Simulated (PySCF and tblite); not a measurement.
Values are calculated unless marked as measured or tabulated.
4 diastereomers of C₁₂H₂₀O₃, numbered alike:

```
isomer                                                                                                                SMILES  descriptors (one enantiomer)
     A   [CH3:1][C:2](=[O:3])[C@H:4]([CH3:5])[CH2:6][C@@H:7]([C:8]([CH3:9])=[O:10])[C@H:11]([CH3:12])[C:13]([CH3:14])=[O:15]                   4R, 7R, 11S
     B   [CH3:1][C:2](=[O:3])[C@@H:4]([CH3:5])[CH2:6][C@H:7]([C:8]([CH3:9])=[O:10])[C@H:11]([CH3:12])[C:13]([CH3:14])=[O:15]                   4S, 7S, 11S
     C  [CH3:1][C:2](=[O:3])[C@@H:4]([CH3:5])[CH2:6][C@@H:7]([C:8]([CH3:9])=[O:10])[C@H:11]([CH3:12])[C:13]([CH3:14])=[O:15]                   4S, 7R, 11S
     D    [CH3:1][C:2](=[O:3])[C@H:4]([CH3:5])[CH2:6][C@H:7]([C:8]([CH3:9])=[O:10])[C@H:11]([CH3:12])[C:13]([CH3:14])=[O:15]                   4R, 7S, 11S
```

Protocol: conformer search, at most 4 conformers an isomer, GFN2-xTB geometries, energies CAM-B3LYP/6-31G* (D3(BJ) added where defined), weights at 298.15 K with GFN2-xTB thermal terms. Programs: PySCF with density fitting and tblite.

Task: Rank the isomers by free energy at 298.15 K.

Result: 
```csv
isomer,ΔG (kcal/mol),"ΔE, lowest conformer",conformers,largest weight %,rms dipole (D)
D,0.0,0.1,4,95,3.47
B,0.3,0.0,4,96,1.86
C,0.9,0.9,4,49,2.63
A,1.7,1.8,4,62,2.70
```

ΔG is for one enantiomer.

Task: If they could interconvert freely, what would the mixture hold (chiral isomers as racemates)?

Result: D 54 %, B 31 %, C 13 %, A 3 %. A racemate gains RT ln 2.

The conformer set may be incomplete (the search or the number kept was capped). At least one structure keeps an imaginary mode at the tight-binding level.

Timing: the calculation behind this (35 atoms in its input) took 55 min (wall time) on one thread of Arm Neoverse V1, with a peak memory of 1.8 GiB. The host was shared, so the time is rough.
